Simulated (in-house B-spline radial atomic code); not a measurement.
**Ionising Bk IV (Bk3+) with different functionals**

Computed with a B-spline radial code for spherical atoms: four-component Dirac-Coulomb Hamiltonian, Fermi nucleus of rms radius 5.81532 fm, spin-restricted, spherical fractional occupations for the functionals, and exact exchange of hybrids averaged over the configuration. The ionisation energy is the difference of two self-consistent energies, [Rn] 5f8 → [Rn] 5f7, without Breit or QED terms; ε is the level of the shell that loses the electron (mean over j). The electron is taken from both j subshells in proportion to 2j + 1, so the result is a j average, not the step between ground levels.

| method | rung | ΔSCF (eV) | -ε(5f) (eV) |
| --- | --- | --- | --- |
| B3LYP | global hybrid | ? | ? |
| PBE0 | global hybrid | 38.81 | 33.65 |
| B97-1 | global hybrid | 38.82 | 33.25 |
| wB97X | range-separated hybrid | ? | ? |

What does wB97X give?

ΔSCF 38.62 eV, and -ε(5f) = 36.04 eV.

What does B3LYP give?

ΔSCF 38.86 eV, and -ε(5f) = 33.21 eV.

Among the functionals, which spreads more, the ΔSCF values or the orbital energies?

The orbital energies: ΔSCF values span about 0.25 eV and the orbital energies 2.83 eV; here energy differences depend much less on the functional than eigenvalues do.

How do they compare with the NIST value?

NIST lists 36.0 eV ± 0.4 (semi-empirical, ground level to ground level). Errors run from +2.62 to +2.86 eV. The correlated functionals all miss on the same side by more than they spread, so the cause is common to them (Breit-QED terms, spin polarisation, the choice among j levels, multiplet and fine-structure energies, or a listed next ion that isn't the cheapest removal here) and closeness doesn't rank the functionals.

Run times: 4 timed runs behind this took 5.4 to 21 s of wall time each, on one thread (processor not recorded).
